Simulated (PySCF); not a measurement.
C₅H₈O₂ (SMILES C=CC(=O)OCC), singlet, geometry from GFN2-xTB; CCSD/STO-3G in PySCF.

A correct input:

The PySCF input:
```python
from pyscf import gto, scf, cc

mol = gto.Mole()
mol.atom = '''
    C    -2.782729    0.267228   -0.794492
    C    -1.603113   -0.325622   -0.902346
    C    -0.514335   -0.044614    0.059615
    O    -0.587725    0.715262    0.993244
    O     0.576152   -0.764355   -0.240167
    C     1.719662   -0.589051    0.594871
    C     2.534958    0.625849    0.174561
    H    -2.964047    0.967816    0.004650
    H    -3.588966    0.078570   -1.482289
    H    -1.365038   -1.034639   -1.680524
    H     1.386745   -0.479167    1.632476
    H     2.297169   -1.509241    0.483535
    H     2.826390    0.540688   -0.869650
    H     1.945733    1.530261    0.304929
    H     3.427941    0.695713    0.788996
'''
mol.basis = 'sto-3g'
mol.charge = 0
mol.spin = 0
mol.verbose = 5
mol.build()

mf = scf.RHF(mol)
mf.kernel()

mycc = cc.CCSD(mf)
mycc.kernel()
print('E(CCSD) = %.10f' % mycc.e_tot)
```

It converges to -339.78041 Eh.

Edit:
```diff
 mol.atom = '''
-    C    -2.782729    0.267228   -0.794492
-    C    -1.603113   -0.325622   -0.902346
-    C    -0.514335   -0.044614    0.059615
-    O    -0.587725    0.715262    0.993244
-    O     0.576152   -0.764355   -0.240167
-    C     1.719662   -0.589051    0.594871
-    C     2.534958    0.625849    0.174561
-    H    -2.964047    0.967816    0.004650
-    H    -3.588966    0.078570   -1.482289
-    H    -1.365038   -1.034639   -1.680524
-    H     1.386745   -0.479167    1.632476
-    H     2.297169   -1.509241    0.483535
-    H     2.826390    0.540688   -0.869650
-    H     1.945733    1.530261    0.304929
-    H     3.427941    0.695713    0.788996
+C    -5.25859593    0.50498862   -1.50137161
+C    -3.02944525   -0.61533678   -1.70518749
+C    -0.97195248   -0.08430798    0.11265591
+O    -1.11063861    1.35164942    1.87695893
+O     1.08876937   -1.44442095   -0.45384912
+C     3.24969098   -1.11314504    1.12414421
+C     4.79037556    1.18268237    0.32987335
+H    -5.60123662    1.82890637    0.00878760
+H    -6.78216317    0.14847561   -2.80111966
+H    -2.57954856   -1.95518510   -3.17572926
+H     2.62056893   -0.90549377    3.08493194
+H     4.34102082   -2.85205281    0.91374808
+H     5.34110276    1.02175267   -1.64340106
+H     3.67690159    2.89177392    0.57623222
+H     6.47787042    1.31470798    1.49098548
 '''
```

### Question
What happens when this is run?

### Answer
Coordinates in bohr were typed where the program reads ångström. The run doesn't converge: `CCSD not converged`.

Edit:
```diff
 '''
-mol.basis = 'sto-3g'
+mol.basis = 'sot-3g'
 mol.charge = 0
```

### Question
Predict the outcome of the edited job.

### Answer
The basis name is misspelt as sot-3g. The program stops before any SCF cycle: `pyscf.lib.exceptions.BasisNotFoundError: sot-3g`.

Edit:
```diff
 mf = scf.RHF(mol)
-mf.kernel()
+mf.kernel
+print('E =', mf.e_tot)
```

### Question
What happens when this is run?

### Answer
mf.kernel was named but not called. The script prints E = 0, as no SCF has run by then; the correlated step runs the SCF itself and ends at -339.78041 Eh, so the printed SCF energy alone is wrong.

Edit:
```diff
 mol.atom = '''
-    C    -2.782729    0.267228   -0.794492
-    C    -1.603113   -0.325622   -0.902346
-    C    -0.514335   -0.044614    0.059615
-    O    -0.587725    0.715262    0.993244
-    O     0.576152   -0.764355   -0.240167
-    C     1.719662   -0.589051    0.594871
-    C     2.534958    0.625849    0.174561
-    H    -2.964047    0.967816    0.004650
-    H    -3.588966    0.078570   -1.482289
-    H    -1.365038   -1.034639   -1.680524
-    H     1.386745   -0.479167    1.632476
-    H     2.297169   -1.509241    0.483535
-    H     2.826390    0.540688   -0.869650
-    H     1.945733    1.530261    0.304929
-    H     3.427941    0.695713    0.788996
+C    -2.78272913    0.26722847   -0.79449164
+C    -1.60311339   -0.32562220   -0.90234636
+C    -0.51433510   -0.04461386    0.05961494
+O    -0.58772464    0.71526207    0.99324389
+O     0.57615194   -0.76435465   -0.24016661
+C     1.71966241   -0.58905099    0.59487150
+C     2.53495758    0.62584856    0.17456146
+H    -2.96404677    0.96781557    0.00465020
+H    -3.58896619    0.07856991   -1.48228869
+H    -1.36503831   -1.03463940   -1.68052355
+H     1.38674536   -0.47916667    1.63247568
+H     2.29716929   -1.50924135    0.48353466
+H     2.82638986    0.54068823   -0.86965039
+H     2.35819007    0.89717225    0.21367171
+H     3.42794140    0.69571350    0.78899554
 '''
```

### Question
What happens when this is run?

### Answer
Atom 14 was placed far too close to atom 7. The run ends without an error, but with the wrong result: -336.70801 Eh against -339.78041 Eh for the correct input (3.07 Eh). Signs: nuclear repulsion 306.11 Eh in place of 298.62 Eh.
